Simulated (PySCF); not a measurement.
Predicted microwave data (PBE0/pcSseg-1 in PySCF (dipole) on a GFN2-xTB geometry, gas phase) for one isomer of C6H9NO:

| Item | Value |
| --- | --- |
| Rotational constants | A = 3115, B = 2008, C = 1520 MHz |
| Dipole components | \|μa\| = 3.95 D, \|μb\| = 2.27 D, \|μc\| = 0.56 D |
| Inertial defect | -81.33 u·Å² |
| κ | -0.39 |

**Question.** Which candidate fits, each taken in the one conformer that was computed?
A. `[CH3:1][N:2]([CH:3]=[O:4])[C@H:5]1[C@@H:6]2[CH2:7][C@H:8]12` with C1–N2–C3–O4 4°, C1–N2–C5–C6 -142°
B. `[NH2:1][C@@H:2]1[CH2:3][CH:4]=[CH:5][C:6](=[O:7])[CH2:8]1` with H–N1–C2–C3 62° and -59°, N1–C2–C3–C4 -73°, C2–C3–C4–C5 -22°, C4–C5–C6–O7 176°, C5–C6–C8–C2 35°
C. `[CH:1]#[C:2][CH2:3][C@@H:4]([CH3:5])[C:6]([NH2:7])=[O:8]` with C2–C3–C4–C5 171°, C3–C4–C6–N7 84°, C4–C6–N7–H -14° and -173°
D. `[CH:1]#[C:2][C:3](=[O:4])[N:5]([CH3:6])[CH2:7][CH3:8]` with C2–C3–N5–C6 -178°, C3–N5–C7–C8 -90°
E. `[CH:1]#[C:2][CH2:3][CH2:4][CH2:5][NH:6][CH:7]=[O:8]` with C2–C3–C4–C5 65°, C3–C4–C5–N6 -176°, C4–C5–N6–C7 -107°, C5–N6–C7–O8 -3°
F. `[CH3:1][CH:2]([CH3:3])[c:4]1[cH:5][o:6][cH:7][n:8]1` with C1–C2–C4–C5 119°

**Answer.** B. It is N[C@@H]1CC=CC(=O)C1, an asymmetric top, point group C1. The candidates at the same level (rigid rotor, commonest isotopes):

| SMILES | A (MHz) | B (MHz) | C (MHz) | μa (D) | μb (D) | μc (D) | Δ (u·Å²) | point group | rotor |
| --- | --- | --- | --- | --- | --- | --- | --- | --- | --- |
| N[C@@H]1CC=CC(=O)C1 | 3115 | 2008 | 1520 | 3.95 | 2.27 | 0.56 | -81.33 | C1 | asymmetric top |
| CC(C)c1cocn1 | 4497 | 1398 | 1381 | 0.18 | 1.23 | 0.04 | -107.72 | Cs | near-prolate asymmetric top |
| C#CC[C@@H](C)C(N)=O | 2926 | 1669 | 1200 | 2.62 | 0.26 | 1.75 | -54.49 | C1 | asymmetric top |
| CN(C=O)[C@H]1[C@@H]2C[C@@H]21 | 5156 | 1305 | 1115 | 3.79 | 1.13 | 0.02 | -31.89 | C1 | near-prolate asymmetric top |
| C#CC(=O)N(C)CC | 2529 | 1947 | 1205 | 2.38 | 3.25 | 0.91 | -40.10 | C1 | asymmetric top |
| C#CCCCNC=O | 5702 | 837.5 | 796.3 | 1.87 | 1.61 | 2.52 | -57.38 | C1 | near-prolate asymmetric top |

`C#CC(=O)N(C)CC` has C 21 % too low; `C#CC[C@@H](C)C(N)=O` has C 21 % too low; `CN(C=O)[C@H]1[C@@H]2C[C@@H]21` has A 66 % too high; `C#CCCCNC=O` has A 83 % too high; `CC(C)c1cocn1` has A 44 % too high. No structure here is proved a minimum.

Timing: 6 timed runs behind this (PBE0/pcSseg-1 NMR shielding; inputs of 17 atoms) took 29 to 67 s of wall time each (median 40 s), on one thread of Arm Neoverse V1 or Intel Xeon at 2.7 GHz (where recorded). Some hosts were shared, so the times are rough.
